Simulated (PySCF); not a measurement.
BBr₂H. Atoms are numbered in the order given.

```xyz
4

B      0.0000     0.0000    -0.8405
H      0.0000     0.0000    -2.0326
Br     0.0000    -1.6595     0.0891
Br     0.0000     1.6595     0.0891
```
Charge 0, spin multiplicity 1.

The structure is a stationary point at PBE-D3(BJ)/def2-TZVP.

Level of theory: M06-2X/def2-TZVPD in PySCF.

Mulliken values depend strongly on the basis, most of all with diffuse functions as here. ESP charges are fitted to the potential on shells at 1.4 to 2.0 van der Waals radii. Atomic charges (e):

```csv
atom,ESP fit,IAO,meta-Löwdin,Mulliken
B1,0.03,-0.07,0.01,0.42
H2,0.04,0.04,0.04,0.04
Br3,-0.03,0.02,-0.02,-0.23
Br4,-0.03,0.02,-0.02,-0.23
```
